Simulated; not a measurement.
`C[Se][SiH2]Cl` + HI → `Cl[SiH2]I` + `C[SeH]`  (ligand exchange at the Si–Se bond)

Gas-phase electronic energies from the program, PBE0-D4/def2-TZVP geometries. CCSD(T)/CBS adds triple-zeta CCSD(T) − MP2 to the extrapolated MP2 energy (def2 sets, frozen cores). Functionals use def2-TZVPP. Elements past krypton have def2 core potentials. For I, Se outer-core shells are correlated without core-valence functions, which leaves a few kJ/mol of doubt a bond. Scalar relativity is left out up to krypton. Each species was taken in one conformer, which may not be the lowest.

Is it downhill or uphill in electronic energy at CCSD(T)/CBS, and by how much? (An estimate is asked.)

The program gave: Downhill: ΔE = -0.17 eV.

What do these levels give: r2SCAN-D4, B2PLYP, LC-ωPBE, HF/def2-TZVPP, CCSD/def2-TZVPP, CCSD/CBS(def2)? (Best estimate.)

Computed: r2SCAN-D4 -0.16, B2PLYP -0.18, LC-ωPBE -0.18, HF/def2-TZVPP -0.25, CCSD/def2-TZVPP -0.15, CCSD/CBS(def2) -0.19 eV.

Largest T1 diagnostic among the species: 0.009.

Leaving LDA and LC-ωPBE aside and taking each functional with its dispersion term where it has one, the values, not all of them listed here, spread over 0.07 eV, from PBE-QIDH to revPBE-D4. LDA lies +0.05 eV from PBE without D4. In def2-TZVPP, CCSD(T) changes the Hartree–Fock value by +0.12 eV (the triples alone add +0.02 eV) and MP2 changes it by +0.09 eV.

Wall-clock times of runs on species here (2 to 9 atoms): revPBE-D4/def2-TZVPP single point (4 runs), 0.3 to 1.4 s each; PBE0-D4/def2-TZVPP single point (4 runs), 0.35 to 2.2 s each; PBE0-D4/def2-TZVP relaxation (4 runs), 2 to 22 s each; PBE0-D4/def2-TZVP vibrational analysis (4 runs), 3.6 to 97 s each. They ran on 2 to 4 threads (processor not recorded). The program was a development build.
